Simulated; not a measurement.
Valence configurations of Bh II (all share [Rn]). Calculated with a radial shooting solver on a logarithmic mesh with Libxc functionals: Dirac Kohn-Sham, BLYP, spin-unpolarised, spherical densities, finite nucleus; open shells are shared between the two j in proportion to 2j + 1; Fermi nuclear charge, rms radius 5.97 fm (estimated from 0.836 A^(1/3) + 0.57 fm). Energies are relative to 5f14 6d4 7s2; eigenvalues in eV.

| valence | E (eV) | e(5f5/2) | e(5f7/2) | e(6d3/2) | e(6d5/2) | e(7p1/2) |
|---|---|---|---|---|---|---|
| 5f14 6d4 7s2 | 0.000 | -47.208 | -43.120 | -14.010 | -12.156 | - |
| 5f14 6d5 7s1 | 2.142 | -45.549 | -41.464 | -12.976 | -11.214 | - |
| 5f14 6d3 7s2 7p1 | 6.240 | -50.872 | -46.777 | -16.698 | -14.682 | -10.418 |
| 5f14 6d4 7s1 7p1 | 7.649 | -49.042 | -44.952 | -15.561 | -13.642 | -9.992 |
| 5f14 6d4 7p2 | 15.663 | -50.795 | -46.704 | -17.023 | -15.042 | -10.881 |
| 5f13.5 6d4.5 7s2 | 16.571 | -50.180 | -46.026 | -14.671 | -12.707 | - |
| 5f13 6d5 7s2 | 34.317 | -53.159 | -48.940 | -15.323 | -13.250 | - |
| 5f13 6d4.5 7s2 7p0.5 | 37.775 | -55.036 | -50.814 | -16.726 | -14.573 | -9.993 |
| 5f13 6d4 7s2 7p1 | 41.621 | -56.931 | -52.706 | -18.126 | -15.892 | -10.700 |
| 5f11 6d4 7s2 7p3 | 150.67 | -77.157 | -72.656 | -26.753 | -23.775 | -13.970 |

NIST lists [Rn] 5f14 6d4 7s2 as the ground configuration; this level of theory agrees among the configurations tried. The energies are those of spherical spin-averaged densities, not of single terms.

Timing: 10 timed runs behind this took 0.19 to 0.2 s of wall time each (median 0.2 s), on one thread (processor not recorded).
